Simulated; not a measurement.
input.yaml

```yaml
crystal:
  periodic: [false, false, false]
  atoms:
    - { symbol: W, position_ang: [0.0, 0.0, 0.0] }
    - { symbol: Cl, position_ang: [0.0, 0.0, 2.74] }
    - { symbol: H, position_ang: [1.72, 0.0, 0.0] }
    - { symbol: Cl, position_ang: [0.0, 2.39, 0.0] }
    - { symbol: H, position_ang: [-1.72, 0.0, 0.0] }
    - { symbol: H, position_ang: [0.0, -1.72, 0.0] }
    - { symbol: H, position_ang: [0.0, 0.0, -1.72] }
    - { symbol: H, position_ang: [1.3275, 1.3829, 0.637] }
    - { symbol: H, position_ang: [1.114, 1.1605, 1.6422] }
basis:
  gaussian: { orbitals: def2-SVP }
hamiltonian:
  xc: hf
relax:
  f_tol: 0.15
  max_steps: 25
  restrain:
    - { distance: [0, 7], at: 1.72, k: 30.0 }
    - { distance: [8, 1], at: 1.37, k: 30.0 }
    - { distance: [0, 1], at: 3.59, k: 30.0 }
    - { distance: [8, 7], at: 1.86, k: 30.0 }
```

Launched with:

```bash
$ dft run input.yaml --threads 1 --pin off --max-ram 2048MiB --backend cpu --events-out ev --progress --plain --runs-dir out
```

Hardware: 1 thread of Arm Neoverse V2 (shared host).

Q: Roughly how long does this run take, and how much memory?

A: 36 s, with a peak of 0.24 GiB, for 16 ionic steps.
